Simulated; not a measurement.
Np VI, 88 electrons, occupied as [Rn] 5f2.

Method: scalar-relativistic Kohn-Sham, BLYP, spin-polarised, spherical densities, finite nucleus; open shells are filled with parallel spins first (spin-orbit coupling, left out, can overturn this in heavy ions); Fermi nuclear charge, rms radius 5.7436 fm; computed with a radial shooting solver on a logarithmic mesh with Libxc functionals.

Energy parts (eV):
part                       energy
total                  -782195.83
kinetic                 922854.07
electron-nucleus      -1977523.95
Hartree                 285541.26
exchange-correlation    -13067.22

Orbitals (lengths in bohr, moments of r in powers of bohr):
orbital,occ.,eigenvalue (eV),<r^4>
1s down,1,-119091.2,1.850e-07
1s up,1,-119091.2,1.850e-07
2s up,1,-22410.21,0.00002520
2s down,1,-22410.20,0.00002520
2p up,3,-18572.48,0.00002316
2p down,3,-18572.48,0.00002316
3s up,1,-5723.107,0.0008881
3s down,1,-5722.875,0.0008880
3p up,3,-4660.018,0.001067
3p down,3,-4659.776,0.001066
3d up,5,-3749.445,0.0008246
3d down,5,-3749.257,0.0008245
4s up,1,-1511.314,0.01785
4s down,1,-1511.160,0.01785
4p up,3,-1163.934,0.02490
4p down,3,-1163.806,0.02489
4d up,5,-818.5648,0.03119
4d down,5,-818.4235,0.03118
4f up,7,-454.5227,0.03531
4f down,7,-454.2975,0.03526
5s up,1,-382.8395,0.3158
5s down,1,-382.0598,0.3145
5p up,3,-274.4973,0.5178
5p down,3,-273.4730,0.5155
5d up,5,-161.1894,1.023
5d down,5,-159.9351,1.020
6s up,1,-102.2015,6.353
6s down,1,-101.0062,6.447
6p up,3,-73.5185,12.82
6p down,3,-72.6083,13.11
5f up,2,-57.5685,5.274
5f down,0,-56.2781,5.470

The highest occupied level is 5f up at -57.568 eV. The electron density at the nucleus is 7.47e+06 e/bohr^3 (large components only). Spin moment in Bohr magnetons: 2.

The run behind this took 0.34 s on one thread (processor not recorded).
